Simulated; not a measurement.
All-electron atom: As+ in [Ar] 3d10 4s1.5 4p2 4d0.5 (fractional occupations, a model configuration). Calculated with a radial shooting solver on a logarithmic mesh with Libxc functionals: scalar-relativistic Kohn-Sham, r2SCAN, spin-polarised, spherical densities, finite nucleus; open shells are filled with parallel spins first; meta-GGA in the generalised Kohn-Sham scheme; Fermi nuclear charge, rms radius 4.0968 fm.

Normalised radial functions P(r) = r R(r), r in bohr:

```
   r/bohr * 4s up (the largest magnitude, 0.825, reaches the edge; | marks zero)
 0.002747                             |*
 0.003173                             |*
 0.003693                             | *
 0.004265                             | *
 0.004926                             | *
 0.005735                             | *
 0.006623                             |  *
  0.00771                             |  *
 0.008904                             |  *
  0.01037                             |   *
  0.01197                             |   *
  0.01383                             |   *
   0.0161                             |   *
  0.01859                             |    *
  0.02164                             |    *
  0.02499                             |    *
  0.02909                             |   *
   0.0336                             |   *
   0.0388                             |  *
  0.04517                             | *
  0.05217                             |*
  0.06074                             *
  0.07014                           * |
  0.08166                         *   |
  0.09431                       *     |
   0.1089                      *      |
   0.1268                     *       |
   0.1464                     *       |
   0.1705                      *      |
   0.1969                        *    |
   0.2292                            *|
   0.2647                             |  *
   0.3057                             |      *
   0.3559                             |         *
    0.411                             |           *
   0.4784                             |           *
   0.5525                             |         *
   0.6433                             |    *
   0.7429                            *|
   0.8579                     *       |
   0.9988              *              |
    1.153        *                    |
    1.343    *                        |
    1.551  *                          |
    1.805   *                         |
    2.085      *                      |
    2.408          *                  |
    2.803               *             |
    3.237                    *        |
    3.769                        *    |
    4.353                          *  |
    5.067                            *|
    5.852                             *
    6.758                             *
    7.868                             *
    9.086                             *
    10.58                             *
    12.22                             *
    14.22                             *
    16.42                             *
```

4s up: eigenvalue -27.307 eV, 3 radial nodes at r = 0.0585, 0.240, 0.731 bohr, <r> = 1.86 bohr, 90 % of the charge inside 2.75 bohr.

Run time: the calculation behind this took 0.28 s on one thread of Arm Neoverse N1. The host was shared with other jobs, which can slow a run.
